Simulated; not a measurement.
Results of a calculation; reference values are marked as such.
Q: Numerical settings for the californium ion Cf72+, [Ar] 3d8. Code: a radial shooting solver on a logarithmic mesh with Libxc functionals. Model: scalar-relativistic Kohn-Sham, LDA (Slater exchange, Perdew-Wang correlation), spin-polarised, spherical densities, finite nucleus; open shells are filled with parallel spins first (spin-orbit coupling, left out, can overturn this in heavy ions); Fermi nuclear charge, rms radius 5.84 fm (estimated from 0.836 A^(1/3) + 0.57 fm). The defaults (mesh step 0.008 in ln r, mesh end at 40 bohr or more with all orbitals vanishing there, Anderson mixing 0.5 over 9 steps, residual threshold near 1e-9 with the energy settled to 1e-9 hartree or 1e-11 of itself, here a cap of 72 iterations) give E = -27599.796 hartree and 3d at -9117.6 eV in 13 iterations. Run on one thread of a shared host, so times are rough (Intel(R) Xeon(R) 6975P-C): 0.1 s of CPU time, 0.1 s wall, 13 iterations on 2189 mesh points. One setting is changed at a time: mesh step in ln r 0.003; mesh step in ln r 0.03; mesh step in ln r 0.005; mesh end (bohr) 3; mesh end (bohr) 400; residual threshold 0.001; residual threshold 0.1; mixing 0.05; linear mixing, mixing 1; linear mixing, mixing 0.8; mixing history 2; iteration cap 8. Which runs fail to converge, and which converge to a wrong energy?

A: Not converged within the cap: iteration cap 8. No run marked as converged misses the energy by more than 1 mhartree.
